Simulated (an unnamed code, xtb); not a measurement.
One start relaxed at several levels (xtb for GFN2-xTB, else the unnamed code in def2-TZVP; the unnamed code runs restricted): C2H12Si3 (intended: SMILES [SiH3]CC[SiH2][SiH3]), bond C3-Si4 stretched by 1.4 A.

```xyz
17

Si    -1.1947    -1.9308     2.4980
C     -0.2207    -0.7663     1.4015
C     -0.2964    -1.2107    -0.0576
Si     1.4330     0.7926    -1.9856
Si     0.5057     2.8252    -2.0108
H     -0.6406    -3.2881     2.3854
H     -1.1033    -1.4772     3.8935
H     -2.6030    -1.9378     2.0752
H      0.8355    -0.7617     1.7459
H     -0.6449     0.2535     1.5155
H     -1.3516    -1.2084    -0.4054
H      0.1180    -2.2357    -0.1642
H      1.4410     0.2549    -3.3539
H      2.8144     0.8844    -1.4901
H     -0.8847     2.7186    -2.4769
H      1.2657     3.6984    -2.9173
H      0.5264     3.3892    -0.6531
```
Charge 0, spin multiplicity 1.

Bonds are judged by distance (1.2 times the sum of covalent radii, 1.32 for bridging hydrogen, 1.5 where pieces are held stiffly; atoms across a flat four-ring of two O, N, S or halogen bridges, and doubly bridged s-block atoms, are not joined).

```csv
level,first stationary point,lowering from it (kcal/mol),final structure,point group,C–C bonds (Å),C–Si bonds (Å),Si–Si bonds (Å),lowest mode (cm⁻¹),"rough cost (core-s, shared machine)"
GFN2-xTB,minimum,0.0,same bonds,C1,1.528,1.902 to 1.908,2.310,50,-
PBE,minimum,0.0,same bonds,C1,1.542,1.893 to 1.901,2.353,49,600
B3LYP (VWN5),minimum,0.0,same bonds,C1,1.543,1.888 to 1.896,2.355,51,1000
```

PBE: Another start of this set ends 14.9 kcal/mol lower at this level (C[SiH2]C[SiH2][SiH3]; C1).
B3LYP (VWN5): Another start of this set ends 14.7 kcal/mol lower at this level (C[SiH2]C[SiH2][SiH3]; C1).
